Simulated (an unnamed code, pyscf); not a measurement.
H₃C–O–AlH₂ -> HO–CH₂–AlH₂, a concerted two-bond exchange on the singlet surface: C–H, Al–O broken, Al–C, H–O formed. Single points on ωB97X-D3(BJ)/def2-SVP structures (PySCF, gas phase). Wave-function energies: unnamed code, frozen core, RHF or UHF references. In kJ/mol, from the reactant's lowest minimum found.

Cost: rough CPU time of the saddle's run relative to CCSD(T)/cc-pV(D+d)Z, from one job on a shared machine, with the HF step and its search for lower states.

```tsv
level	barrier	reaction energy	cost
PBE/def2-TZVP	298.35	+131.77	–
ωB97M-D3(BJ)/def2-TZVP	325.98	+135.07	–
CCSD(T)/cc-pV(D+d)Z	337.59	+131.80	1
CCSDT(Q)/cc-pV(D+d)Z	336.01	+131.38	200
CCSD(T)/cc-pV(T+d)Z	332.20	+134.46	14
CCSD(T)/cc-pV(Q+d)Z	332.26	+135.56	–
```

In cc-pV(D+d)Z, going from CCSD(T) to CCSDT(Q) shifts the barrier by -1.58 and the reaction energy by -0.42 kJ/mol. With HF in the quadruple-zeta basis and the correlation energy extrapolated as X⁻³ from X = 3, 4, CCSD(T) gives 332.00 and +135.46; adding the double-zeta shift gives ΔE‡ = 330.42 and ΔE = +135.04 kJ/mol, without core correlation, relativity or geometry relaxation at these levels. On the reactant side the descent ends in a point that may be a rotor saddle (no frequency run), 8.87 kJ/mol over the lowest minimum found and 320.56 kJ/mol under the saddle at ωB97X-D3(BJ)/def2-TZVP. What is counted as broken (Al–O) persists as a longer contact within the product, which is a single molecule. HO–CH₂–AlH₂ is closed by a dative Al–O contact. H₃C–O–AlH₂ lies 102.44 kJ/mol over its isomer H₃C–AlH–OH (electronic energy, ωB97M-D3(BJ)/def2-TZVP). HO–CH₂–AlH₂ lies 237.51 kJ/mol over its isomer H₃C–AlH–OH (electronic energy, ωB97M-D3(BJ)/def2-TZVP). One saddle was located; it need not be the lowest between these sides.
